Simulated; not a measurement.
An input meant for Cr(C6H5SMe)(CO)3 (C₁₀H₈CrO₃S) (charge 0, singlet).

```yaml
crystal:
  periodic: [false, false, false]
  atoms:
    - {symbol: Cr, position_ang: [-0.147913, 0.616273, -0.836217]}
    - {symbol: C, position_ang: [-0.455058, -0.478750, 1.103355]}
    - {symbol: S, position_ang: [-0.905360, -2.146328, 1.480077]}
    - {symbol: C, position_ang: [0.615326, -3.074971, 1.132106]}
    - {symbol: C, position_ang: [-1.536778, 0.433789, 0.886480]}
    - {symbol: C, position_ang: [-1.264908, 1.804784, 0.624516]}
    - {symbol: C, position_ang: [0.070080, 2.294968, 0.591735]}
    - {symbol: C, position_ang: [1.138586, 1.370637, 0.752566]}
    - {symbol: C, position_ang: [0.890452, -0.005311, 1.027864]}
    - {symbol: H, position_ang: [0.343190, -4.138768, 1.268855]}
    - {symbol: H, position_ang: [1.430255, -2.826866, 1.839870]}
    - {symbol: H, position_ang: [0.939000, -2.921385, 0.084375]}
    - {symbol: H, position_ang: [-2.569957, 0.060907, 0.878832]}
    - {symbol: H, position_ang: [-2.102825, 2.487527, 0.422695]}
    - {symbol: H, position_ang: [0.273355, 3.348907, 0.361471]}
    - {symbol: H, position_ang: [2.178206, 1.716299, 0.658377]}
    - {symbol: H, position_ang: [1.736099, -0.693707, 1.142015]}
    - {symbol: C, position_ang: [1.263611, 0.905316, -1.959517]}
    - {symbol: O, position_ang: [2.173506, 1.096341, -2.668774]}
    - {symbol: C, position_ang: [-1.228615, 1.365413, -2.107016]}
    - {symbol: O, position_ang: [-1.922123, 1.852448, -2.911929]}
    - {symbol: C, position_ang: [-0.388831, -1.007454, -1.640905]}
    - {symbol: O, position_ang: [-0.529318, -2.060079, -2.130832]}
basis:
  gaussian: {orbitals: def2-mTZVP, nuclear_model: gaussian}
hamiltonian: {xc: {name: HF}}
correlation: {active_space: {window: {electrons: 3, orbitals: 2}}}
scf: {omitted_lower_state_checks: [starts]}
output: {forces: true}
```

```sh
$ dft run in.yaml --threads 2 --pin off --events-out ev --progress --plain --max-ram 22528MiB --backend cuda --devices 0, --max-vram 18GiB
```

Output, abridged:

```
Functional definition: HF
3211 factors; integrals over basis functions are off by at most 1.1e-3 eV
mean field evaluation 1: about -55738.8206 eV, gradient 6.4e1 eV
mean field evaluation 2: about -55739.5621 eV, gradient 6.4e1 eV
mean field evaluation 4: about -55746.7611 eV, gradient 5.1e1 eV
mean field evaluation 8: about -55750.2960 eV, gradient 7.4e-1 eV
mean field evaluation 16: about -55750.3171 eV, gradient 3.2e-3 eV
mean field -55750.31709777 eV, -2048.7863644210 hartree, gradient 2.7e-6 eV, S^2 0.000000; 0 other end points of the search recorded, 0 dependent functions left out
reference -55750.31709777 eV, -2048.7863644210 hartree; 66, 66 occupied and 275, 275 virtual orbitals, 3211 factors
Error: 3 electrons in 2 orbitals form no window around the highest filled level of the reference
```

Something in this input is off. What?

The active space doesn't fit the electrons. The run stopped with an error.

The run behind this (23 atoms in its input) lasted 3.4 s of wall time on one NVIDIA H100 GPU, with 2 threads of AMD EPYC 7R13. The host and GPU were shared, so the time is rough. The program was a development build.
